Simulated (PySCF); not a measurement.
# Finite-field polarisability of I⁺ (iodine, charge +1)

[Kr] 4d10 5s2 5p4, high-spin 3P determinant. Computed with PySCF 2.14 in aug-cc-pwCVTZ-DK3, with the spin-free X2C one-electron Hamiltonian (Gaussian nucleus). Frozen: [Kr] 4d10. Energy changes in a uniform field (μhartree):

```tsv
axis	F (au)	HF	MP2	CCSD	CCSD(T)
x	0.0032	-101.038	-101.175	-100.933	-101.030
x	0.0064	-404.219	-404.768	-403.803	-404.192
y	0.0031	-100.231	-100.961	-100.549	-100.783
y	0.0062	-401.048	-403.978	-402.326	-403.266
```

By symmetry the remaining axis equals x.

Question: Derive α along x at CCSD(T) from the two fields.

Answer: With ΔE = −αF²/2 − γF⁴/24, α = −(16 ΔE(F) − ΔE(2F))/(6F²) = 19.73 bohr³.

Question: And the mean polarisability at each level?

Answer: The components xx, yy, zz at CCSD(T) are 19.73, 20.97, 19.73, the third axis being equal by symmetry to one of the two computed. Means: HF 20.11, MP2 20.18, CCSD 20.12, CCSD(T) 20.14 bohr³.
